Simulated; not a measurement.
Reactions of `CC#CCCCC`.

Program: an electronic-structure code. Geometries: PBE0-D4/def2-TZVP. ΔE: electronic, gas phase. CCSD(T)/CBS adds triple-zeta CCSD(T) − MP2 to the extrapolated MP2 energy (def2 sets, frozen cores). This one scheme is used for every species. Functionals use def2-TZVPP. Elements past krypton have def2 core potentials. For Ge, Se, Sn outer-core shells are correlated without core-valence functions, which leaves a few kJ/mol of doubt a bond. Scalar relativity is left out up to krypton. One conformer a species, not always the lowest.

```
                                                              reaction  ωB97M-V (kJ/mol)  PBE-D4 (kJ/mol)  HF/CBS(def2) (kJ/mol)  MP2/CBS(def2) (kJ/mol)
                               `CC#CCCCC` + CH₃NH₂ → `CCCCNC` + `C#CC`                38               43                     44                      44
                             `CC#CCCCC` + `O=CO` → `CCOC=O` + `CC#CCC`                30               29                     20                      38
                   `CC#CCCCC` + `C=NC(=N)O` → `C=NC(=N)OC` + `CC#CCCC`                43               42                     37                      48
                         `CC#CCCCC` + `NB(N)O` → `CNB(N)O` + `C#CCCCC`                56               59                     58                      60
                                   `CC#CCCCC` + H₂O → `CC#CO` + `CCCC`                78               71                     72                      99
               `CC#CCCCC` + `[OH][GeH3]` → `CC#[C][GeH2][OH]` + `CCCC`               -45              -41                    -50                     -50
`CC#CCCCC` + `C[O][SnH]([NH2])[F]` → `C[NH][SnH]([F])[O]C` + `C#CCCCC`                66               70                     66                      66
                               `CC#CCCCC` + CH₃NH₂ → `CCCNC` + `CC#CC`                20               18                     21                      26
                         `CC#CCCCC` + `OB(O)S` → `CCSB(O)O` + `CC#CCC`                 1               -3                      4                      -1
                 `CC#CCCCC` + `OC(O)[SeH]` → `COC(O)[SeH]` + `CC#CCCC`                39               43                     32                      45
```

Task: Give the CCSD(T)/CBS values in the same order. (Estimate.)

Result: Computed: 40, 32, 44, 55, 91, -49, 62, 24, 1, 41 kJ/mol.

Largest T1 diagnostic: 0.016, for `O=CO`.

Wall times of runs on species here (3 to 19 atoms): PBE-D4/def2-TZVPP single point (26 runs), 0.25 to 12 s each on 2 to 4 threads, plus one NVIDIA H100 GPU for 6 of the runs; B97M-V/def2-TZVPP single point (20 runs), 0.55 to 11 s each on 2 to 4 threads, plus one NVIDIA H100 GPU for 3 of the runs; PBE0-D4/def2-TZVP relaxation (26 runs), 0.8 s to 2.1 min each on 2 to 4 threads, plus one NVIDIA H100 GPU for 6 of the runs; PBE0-D4/def2-TZVP vibrational analysis (19 runs), 0.8 s to 3.1 min each on 2 to 4 threads, plus one NVIDIA H100 GPU for 2 of the runs. They ran on various AMD EPYC, Arm Neoverse and Intel Xeon processors (where recorded). Some hosts and some GPUs were shared with other jobs. The program was a development build.
